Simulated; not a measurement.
CH₈BNSi, SMILES `C[SiH2]BN`. Charge 0, multiplicity 1.

```xyz
12

C     1.2264   -1.5046   -0.5623
Si    0.0497   -0.6272    0.6151
B    -1.0030    0.8351   -0.2924
N    -0.9886    2.1336    0.1947
H     1.9604   -0.8063   -0.9711
H     1.7664   -2.3070   -0.0553
H     0.6756   -1.9409   -1.3989
H     0.8340   -0.0731    1.7652
H    -0.8856   -1.6385    1.1961
H    -1.6636    0.6273   -1.2741
H    -1.5044    2.8892   -0.2268
H    -0.4672    2.4123    1.0097
```

(1) List the harmonic frequencies (cm⁻¹, unscaled) at PBE0-D4/def2-TZVP. (Best estimate.)

(2) Is this a minimum?

(3) Give the ideal-gas thermochemistry at 298.15 K and 1 bar (rigid rotor, harmonic oscillator; point group C1, symmetry number 1).

(4) And at 400, 500, 600, 800 and 1000 K?

Answers

(1) The program gave: 61, 142, 165, 242, 437, 523, 572, 653, 674, 693, 731, 885, 888, 902, 923, 941, 1149, 1272, 1363, 1453, 1454, 1645, 2159, 2178, 2577, 3051, 3135, 3139, 3595, 3687.

(2) Yes, all 30 modes are real.

(3) Zero-point energy 247.0 kJ/mol; H(298) − E = 267.5 kJ/mol; entropy 334.9 J/(mol·K), of which translation 162.4, rotation 107.5, vibration 65.0; G(298) − E = 167.6 kJ/mol. Modes under 100 cm⁻¹ are hindered rotations or soft bends, so the harmonic entropy is rough.

(4) 
| T (K) | H − E (kJ/mol) | S (J/mol/K) | G − E (kJ/mol) |
| --- | --- | --- | --- |
| 400 | 279.8 | 370.2 | 131.7 |
| 500 | 294.1 | 402.0 | 93.1 |
| 600 | 310.2 | 431.3 | 51.4 |
| 800 | 346.6 | 483.5 | -40.2 |
| 1000 | 387.2 | 528.8 | -141.5 |

Wall-clock times of runs on this molecule (12 atoms): PBE0-D4/def2-TZVP relaxation, 37 s; PBE0-D4/def2-TZVP vibrational analysis, 3.2 min. They ran on 2 threads of Arm Neoverse V2. The hosts were shared, so the times are rough. The program was a development build.
